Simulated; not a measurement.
PBE against PBE0 for Sn(nBu)Cl3. Each level is taken at its own relaxed geometries (where no basis is named, def2-SVP with def2 ECPs; DFT functionals carry a dispersion term only where D3 is named).

The structure compared is the lowest at PBE0 among those that both levels reach and that pass the checks made (modes over 15 cm⁻¹, clear bonding, no singlet with degenerate open orbitals and, where defined, T1 under 0.022 for singlets or 0.03 for open shells and <S²> within 0.1 of the pure value). Its geometry at PBE0:

```xyz
17

C     -2.4975     0.3164     0.0641
C     -1.0418     0.3224    -0.3735
C     -0.2828    -0.9303     0.0469
C      1.1581    -0.9841    -0.4371
Sn     2.3769     0.6008     0.3517
Cl     2.4879     2.4900    -1.0254
Cl     1.5773     1.3305     2.4309
Cl     4.5866    -0.0939     0.6916
H     -3.0424    -0.5387    -0.3673
H     -3.0150     1.2341    -0.2522
H     -2.5843     0.2470     1.1601
H     -0.5419     1.2132     0.0506
H     -0.9785     0.4363    -1.4701
H     -0.3139    -1.0270     1.1458
H     -0.8046    -1.8212    -0.3482
H      1.6774    -1.9068    -0.1362
H      1.2382    -0.8887    -1.5318
```
Charge 0, spin multiplicity 1.

```json
[
 {"quantity": "mean Cl–Sn bond of the singlet (Å)", "PBE": "2.369", "r2SCAN": "2.350", "PBE0": "2.342", "PBE − PBE0": "+0.027"},
 {"quantity": "mean C–C bond of the singlet (Å)", "PBE": "1.530", "r2SCAN": "1.525", "PBE0": "1.522", "PBE − PBE0": "+0.008"},
 {"quantity": "mean C–H bond of the singlet (Å)", "PBE": "1.111", "r2SCAN": "1.104", "PBE0": "1.103", "PBE − PBE0": "+0.008"},
 {"quantity": "mean C–Sn bond of the singlet (Å)", "PBE": "2.182", "r2SCAN": "2.159", "PBE0": "2.149", "PBE − PBE0": "+0.033"},
 {"quantity": "highest mode of the singlet (cm⁻¹)", "PBE": "3074", "r2SCAN": "3137", "PBE0": "3160", "PBE − PBE0": "-86"},
 {"quantity": "harmonic zero-point energy of the singlet (kcal/mol)", "PBE": "76.41", "r2SCAN": "78.44", "PBE0": "79.03", "PBE − PBE0": "-2.62"}
]
```

Singlets are unrestricted at PBE, r2SCAN, PBE0. Only some starts were tried; other isomers or loose complexes may lie lower. Multiplicity 3 is left out (a mode under 15 cm⁻¹ at PBE0). Multiplicity 5 is left out (unconverged or unlike at the two levels, or too high above the lowest end found). Modes are matched by rank, not by symmetry. 

PBE0 is itself an approximate functional, so these are differences between two approximations. Differences are taken before rounding.
Spin–orbit coupling is left out, which matters for heavy atoms.
Bonds are judged by distance (1.2 times the sum of covalent radii, 1.32 for bridging hydrogen, 1.5 where pieces are held stiffly; atoms across a flat four-ring of two O, N, S or halogen bridges, and doubly bridged s-block atoms, are not joined).
